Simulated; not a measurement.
Reactions of F$_{2}$H$_{4}$SSi$_{2}$, SMILES `F[SiH2]S[SiH2]F`.

Isolated molecules relaxed with PBE0-D4/def2-TZVP; ΔE leaves out vibrations. CCSD(T)/CBS is the MP2 limit (def2-TZVPP, def2-QZVPP) plus CCSD(T) − MP2 in def2-TZVPP, frozen cores. This one scheme is used for every species, atoms too. No spin–orbit coupling; open shells (•) take unrestricted orbitals. Spin–orbit coupling would lower the free atoms: a little for Cl, F. Each species was taken in one conformer, which may not be the lowest.

(1) Order these by ΔE at CCSD(T)/CBS, lowest first. (An estimate is asked.)
A. `F[SiH2]S[SiH2]F` + F• → `F[SiH]S[SiH2]F`• + H–F
B. `F[SiH2]S[SiH2]F` + CH₄ → `C[SiH2]S[SiH2]F` + H–F
C. `F[SiH2]S[SiH2]F` + Cl• → `F[SiH]S[SiH2]F`• + HCl
D. `F[SiH2]S[SiH2]F` + `[CH3]`• → `F[SiH]S[SiH2]F`• + CH₄
E. `F[SiH2]S[SiH2]F` + `C=CB(N)[SiH3]` → `C=CB(N)[SiH2]F` + `F[SiH2]S[SiH3]`
F. `F[SiH2]S[SiH2]F` + NH₃ → `N[SiH2]S[SiH2]F` + H–F
G. `F[SiH2]S[SiH2]F` + HCl → `F[SiH2]S[SiH2]Cl` + H–F
H. `F[SiH2]S[SiH2]F` + `C[SiH2]OP` → `C[SiH2]S[SiH2]F` + `F[SiH2]OP`

Largest T1 diagnostic: 0.014, for `F[SiH]S[SiH2]F`•.

Answers

(1) A (-182.8 kJ/mol), D (-59.1 kJ/mol), C (-37.4 kJ/mol), H (-17.5 kJ/mol), E (+15.2 kJ/mol), G (+37.0 kJ/mol), F (+77.5 kJ/mol), B (+133.9 kJ/mol).

Wall times of runs on species here: CCSD(T)/def2-TZVPP single point (15 runs), 0.25 s to 18 min each. They ran on 2 to 4 threads of various AMD EPYC, Arm Neoverse and Intel Xeon processors (where recorded), plus one NVIDIA H100 GPU for 2 of the runs. Some shared hosts and GPUs; development build.
